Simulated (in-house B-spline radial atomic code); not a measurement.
Whole-atom quantities along the 14-electron series, configuration 1s2 2s2 2p6 3s2 3p1/2(2). Breit and QED terms are first order and not part of the total energy; the density at the nucleus is averaged over the nuclear charge. Computed with a B-spline radial code for spherical atoms: Dirac-Hartree-Fock, jj configuration that fills j = l - 1/2 first, finite nuclei.

```json
{"ion": "Ho53+", "Z": "67", "E/Z² (Eh)": "-2.1575", "Σ<r²> (bohr²)": "0.25212", "n(0)/Z³ (bohr⁻³)": "2.5006", "Lamb diamagnetic shielding (ppm)": "5680.27", "repulsion over attraction": "0.039833", "Breit energy (eV)": "273.34", "self-energy (eV)": "260.07", "vacuum polarisation (eV)": "-42.796"}
{"ion": "Er54+", "Z": "68", "E/Z² (Eh)": "-2.1644", "Σ<r²> (bohr²)": "0.24292", "n(0)/Z³ (bohr⁻³)": "2.5866", "Lamb diamagnetic shielding (ppm)": "5792.44", "repulsion over attraction": "0.039206", "Breit energy (eV)": "286.94", "self-energy (eV)": "274.73", "vacuum polarisation (eV)": "-45.865"}
{"ion": "Tm55+", "Z": "69", "E/Z² (Eh)": "-2.1713", "Σ<r²> (bohr²)": "0.23416", "n(0)/Z³ (bohr⁻³)": "2.6881", "Lamb diamagnetic shielding (ppm)": "5906.07", "repulsion over attraction": "0.038594", "Breit energy (eV)": "301.03", "self-energy (eV)": "290.06", "vacuum polarisation (eV)": "-49.134"}
{"ion": "Yb56+", "Z": "70", "E/Z² (Eh)": "-2.1783", "Σ<r²> (bohr²)": "0.22581", "n(0)/Z³ (bohr⁻³)": "2.7771", "Lamb diamagnetic shielding (ppm)": "6021.08", "repulsion over attraction": "0.037998", "Breit energy (eV)": "315.61", "self-energy (eV)": "306.07", "vacuum polarisation (eV)": "-52.593"}
{"ion": "Lu57+", "Z": "71", "E/Z² (Eh)": "-2.1853", "Σ<r²> (bohr²)": "0.21785", "n(0)/Z³ (bohr⁻³)": "2.8744", "Lamb diamagnetic shielding (ppm)": "6137.63", "repulsion over attraction": "0.037416", "Breit energy (eV)": "330.71", "self-energy (eV)": "322.79", "vacuum polarisation (eV)": "-56.27"}
{"ion": "Hf58+", "Z": "72", "E/Z² (Eh)": "-2.1923", "Σ<r²> (bohr²)": "0.21025", "n(0)/Z³ (bohr⁻³)": "2.991", "Lamb diamagnetic shielding (ppm)": "6255.84", "repulsion over attraction": "0.036848", "Breit energy (eV)": "346.33", "self-energy (eV)": "340.26", "vacuum polarisation (eV)": "-60.19"}
{"ion": "Ta59+", "Z": "73", "E/Z² (Eh)": "-2.1994", "Σ<r²> (bohr²)": "0.20299", "n(0)/Z³ (bohr⁻³)": "3.1091", "Lamb diamagnetic shielding (ppm)": "6375.67", "repulsion over attraction": "0.036294", "Breit energy (eV)": "362.48", "self-energy (eV)": "358.5", "vacuum polarisation (eV)": "-64.349"}
{"ion": "W60+", "Z": "74", "E/Z² (Eh)": "-2.2066", "Σ<r²> (bohr²)": "0.19605", "n(0)/Z³ (bohr⁻³)": "3.2311", "Lamb diamagnetic shielding (ppm)": "6497.19", "repulsion over attraction": "0.035752", "Breit energy (eV)": "379.19", "self-energy (eV)": "377.55", "vacuum polarisation (eV)": "-68.763"}
{"ion": "Re61+", "Z": "75", "E/Z² (Eh)": "-2.2138", "Σ<r²> (bohr²)": "0.18941", "n(0)/Z³ (bohr⁻³)": "3.3621", "Lamb diamagnetic shielding (ppm)": "6620.51", "repulsion over attraction": "0.035223", "Breit energy (eV)": "396.46", "self-energy (eV)": "397.44", "vacuum polarisation (eV)": "-73.455"}
{"ion": "Os62+", "Z": "76", "E/Z² (Eh)": "?", "Σ<r²> (bohr²)": "?", "n(0)/Z³ (bohr⁻³)": "?", "Lamb diamagnetic shielding (ppm)": "?", "repulsion over attraction": "?", "Breit energy (eV)": "?", "self-energy (eV)": "?", "vacuum polarisation (eV)": "?"}
{"ion": "Ir63+", "Z": "77", "E/Z² (Eh)": "-2.2285", "Σ<r²> (bohr²)": "0.17698", "n(0)/Z³ (bohr⁻³)": "3.6395", "Lamb diamagnetic shielding (ppm)": "6872.72", "repulsion over attraction": "0.034198", "Breit energy (eV)": "432.76", "self-energy (eV)": "439.87", "vacuum polarisation (eV)": "-83.721"}
{"ion": "Pt64+", "Z": "78", "E/Z² (Eh)": "?", "Σ<r²> (bohr²)": "?", "n(0)/Z³ (bohr⁻³)": "?", "Lamb diamagnetic shielding (ppm)": "?", "repulsion over attraction": "?", "Breit energy (eV)": "?", "self-energy (eV)": "?", "vacuum polarisation (eV)": "?"}
{"ion": "Au65+", "Z": "79", "E/Z² (Eh)": "-2.2435", "Σ<r²> (bohr²)": "0.16555", "n(0)/Z³ (bohr⁻³)": "3.9474", "Lamb diamagnetic shielding (ppm)": "7132.93", "repulsion over attraction": "0.033217", "Breit energy (eV)": "471.51", "self-energy (eV)": "486.09", "vacuum polarisation (eV)": "-95.298"}
{"ion": "Hg66+", "Z": "80", "E/Z² (Eh)": "-2.2511", "Σ<r²> (bohr²)": "0.16019", "n(0)/Z³ (bohr⁻³)": "4.1108", "Lamb diamagnetic shielding (ppm)": "7266.22", "repulsion over attraction": "0.032742", "Breit energy (eV)": "491.84", "self-energy (eV)": "510.72", "vacuum polarisation (eV)": "-101.63"}
{"ion": "Tl67+", "Z": "81", "E/Z² (Eh)": "?", "Σ<r²> (bohr²)": "?", "n(0)/Z³ (bohr⁻³)": "?", "Lamb diamagnetic shielding (ppm)": "?", "repulsion over attraction": "?", "Breit energy (eV)": "?", "self-energy (eV)": "?", "vacuum polarisation (eV)": "?"}
{"ion": "Pb68+", "Z": "82", "E/Z² (Eh)": "-2.2667", "Σ<r²> (bohr²)": "0.15009", "n(0)/Z³ (bohr⁻³)": "4.471", "Lamb diamagnetic shielding (ppm)": "7539.71", "repulsion over attraction": "0.031819", "Breit energy (eV)": "534.52", "self-energy (eV)": "563.28", "vacuum polarisation (eV)": "-115.5"}
{"ion": "Bi69+", "Z": "83", "E/Z² (Eh)": "-2.2746", "Σ<r²> (bohr²)": "0.14533", "n(0)/Z³ (bohr⁻³)": "4.6657", "Lamb diamagnetic shielding (ppm)": "7680.07", "repulsion over attraction": "0.031371", "Breit energy (eV)": "556.9", "self-energy (eV)": "591.28", "vacuum polarisation (eV)": "-123.08"}
{"ion": "Po70+", "Z": "84", "E/Z² (Eh)": "-2.2826", "Σ<r²> (bohr²)": "0.14076", "n(0)/Z³ (bohr⁻³)": "4.8625", "Lamb diamagnetic shielding (ppm)": "7822.93", "repulsion over attraction": "0.030932", "Breit energy (eV)": "580", "self-energy (eV)": "620.51", "vacuum polarisation (eV)": "-131.13"}
{"ion": "At71+", "Z": "85", "E/Z² (Eh)": "-2.2908", "Σ<r²> (bohr²)": "0.13636", "n(0)/Z³ (bohr⁻³)": "5.098", "Lamb diamagnetic shielding (ppm)": "7968.67", "repulsion over attraction": "0.0305", "Breit energy (eV)": "603.86", "self-energy (eV)": "651", "vacuum polarisation (eV)": "-139.74"}
{"ion": "Rn72+", "Z": "86", "E/Z² (Eh)": "-2.299", "Σ<r²> (bohr²)": "0.13212", "n(0)/Z³ (bohr⁻³)": "5.2678", "Lamb diamagnetic shielding (ppm)": "8116.57", "repulsion over attraction": "0.030077", "Breit energy (eV)": "628.44", "self-energy (eV)": "682.79", "vacuum polarisation (eV)": "-148.72"}
{"ion": "Fr73+", "Z": "87", "E/Z² (Eh)": "-2.3074", "Σ<r²> (bohr²)": "0.12804", "n(0)/Z³ (bohr⁻³)": "5.515", "Lamb diamagnetic shielding (ppm)": "8267.9", "repulsion over attraction": "0.02966", "Breit energy (eV)": "653.85", "self-energy (eV)": "715.97", "vacuum polarisation (eV)": "-158.4"}
{"ion": "Ra74+", "Z": "88", "E/Z² (Eh)": "-2.316", "Σ<r²> (bohr²)": "0.12411", "n(0)/Z³ (bohr⁻³)": "5.7657", "Lamb diamagnetic shielding (ppm)": "8422.17", "repulsion over attraction": "0.029251", "Breit energy (eV)": "680.07", "self-energy (eV)": "750.63", "vacuum polarisation (eV)": "-168.68"}
{"ion": "Ac75+", "Z": "89", "E/Z² (Eh)": "-2.3247", "Σ<r²> (bohr²)": "0.12032", "n(0)/Z³ (bohr⁻³)": "6.0737", "Lamb diamagnetic shielding (ppm)": "8580.02", "repulsion over attraction": "0.028847", "Breit energy (eV)": "707.15", "self-energy (eV)": "786.82", "vacuum polarisation (eV)": "-179.71"}
{"ion": "Th76+", "Z": "90", "E/Z² (Eh)": "-2.3335", "Σ<r²> (bohr²)": "0.11666", "n(0)/Z³ (bohr⁻³)": "6.3041", "Lamb diamagnetic shielding (ppm)": "8740.34", "repulsion over attraction": "0.028452", "Breit energy (eV)": "735.03", "self-energy (eV)": "824.6", "vacuum polarisation (eV)": "-191.21"}
{"ion": "Pa77+", "Z": "91", "E/Z² (Eh)": "-2.3425", "Σ<r²> (bohr²)": "0.11313", "n(0)/Z³ (bohr⁻³)": "6.6712", "Lamb diamagnetic shielding (ppm)": "8905.27", "repulsion over attraction": "0.02806", "Breit energy (eV)": "763.89", "self-energy (eV)": "864.09", "vacuum polarisation (eV)": "-203.76"}
```

Problem. Fill in the row of Os62+.

Solution. E/Z² (Eh): -2.2211; Σ<r²> (bohr²): 0.18306; n(0)/Z³ (bohr⁻³): 3.4909; Lamb diamagnetic shielding (ppm): 6745.61; repulsion over attraction: 0.034705; Breit energy (eV): 414.31; self-energy (eV): 418.2; vacuum polarisation (eV): -78.425.

Problem. Fill in the row of Pt64+.

Solution. E/Z² (Eh): -2.236; Σ<r²> (bohr²): 0.17115; n(0)/Z³ (bohr⁻³): 3.7875; Lamb diamagnetic shielding (ppm): 7001.77; repulsion over attraction: 0.033703; Breit energy (eV): 451.82; self-energy (eV): 462.48; vacuum polarisation (eV): -89.333.

Problem. Fill in the row of Tl67+.

Solution. E/Z² (Eh): -2.2588; Σ<r²> (bohr²): 0.15504; n(0)/Z³ (bohr⁻³): 4.2884; Lamb diamagnetic shielding (ppm): 7401.8; repulsion over attraction: 0.032276; Breit energy (eV): 512.84; self-energy (eV): 536.44; vacuum polarisation (eV): -108.36.

Problem. With what power of Z does the column «Σ<r²> (bohr²)» change over this range?

Solution. A fit of the logarithm of its size against log Z from Z = 67 to 91 has slope -2.61. Unscreened non-relativistic hydrogenic orbitals would give -2.

Run times: 25 timed runs behind this needed 0.13 to 0.2 s of wall time each (median 0.2 s), on one thread (processor not recorded).
